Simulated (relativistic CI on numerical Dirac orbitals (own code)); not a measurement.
Method of calculation: Dirac-Coulomb-Breit CI, separate exchange-only KLI orbitals for each configuration, QED by a radiative potential, unscaled Slater integrals (own radial code, finite nucleus).

The strongest absorption lines from the ground level of an ion, among the configurations computed and to levels below about 786 eV (vacuum wavelength in nm, gf): 3.0059 (1.8), 3.0117 (2.5), 3.0166 (3.8), 3.1939 (0.08), 3.7378 (0.65), 4.8014 (2.6), 4.8861 (1.3), 5.2950 (0.13).

(1) Which ion is it?
A. At52+
B. Ir42+
C. At50+
D. Tl46+

Answers

(1) C. At50+ has 35 electrons and the ground level 4s2 4p5 2P°_3/2; the strongest line goes to 4s2 4p4 4d 2D_5/2. The pattern of lines fixes the number of electrons, and along that sequence the line energies rise steadily with the charge (about as its square where n changes within one kind of shell, about linearly where n is kept but much faster in heavy ions where fine structure, which grows about as Z⁴, sets the gap, and irregularly where shells cross), which fixes Z. Configurations outside the model, such as inner-shell arrays, can give stronger lines. At this charge energies of transitions that change n are usually good to better than 1 %, and those within a shell (Δn = 0) to a few per cent.

LS names give the leading component of a level, which can be under half, so a name can repeat, a term be missing and a line seem to break the LS rules.

Cost: the calculation behind this took 2.3 s on one thread of Intel Xeon Platinum 8259CL (Skylake/Cascade Lake). The host was shared, so the time is rough.
